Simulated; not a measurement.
Results of a calculation; reference values are marked as such.
Task: These are the eigenvalues of the occupied orbitals of an atom or ion with whole-number occupations (eV). Level of theory: Dirac Kohn-Sham, RPBE, spin-unpolarised, spherical densities, finite nucleus; Fermi nuclear charge, rms radius of each element as measured or else 0.836 A^(1/3) + 0.57 fm (a radial shooting solver on a logarithmic mesh with Libxc functionals).

1s1/2: -145794.1
2s1/2: -28267.43
2p1/2: -27392.30
2p3/2: -21234.52
3s1/2: -7359.065
3p1/2: -6948.280
3p3/2: -5495.194
3d3/2: -4849.437
3d5/2: -4572.460
4s1/2: -1989.996
4p1/2: -1797.372
4p3/2: -1401.124
4d3/2: -1097.481
4d5/2: -1027.535
4f5/2: -627.4809
4f7/2: -607.9311
5s1/2: -478.0495
5p1/2: -397.7426
5p3/2: -294.1125
5d3/2: -176.4085
5d5/2: -161.0359
6s1/2: -84.3652
6p1/2: -59.6369
6p3/2: -42.5010
5f5/2: -30.9399
5f7/2: -28.5774
6d3/2: -16.5813
6d5/2: -15.4709

Which element is it, and in what charge state? The configuration may be excited. Open shells, if any, are shared by 2j + 1.

Result: Z = 101, mendelevium, charge +2: Md2+ in [Rn] 5f11 6d2. The list shows which subshells hold electrons but not how many an open one holds; the 1s level, -5357.8 hartree, gives Z - s = 103.5 by -(Z - s)^2/2, which with screening and relativity narrows Z to a few neighbours, and the depths of the outer levels then fix element, charge and occupations together.

Timing: the calculation behind this took 0.19 s of wall time on one thread (processor not recorded).
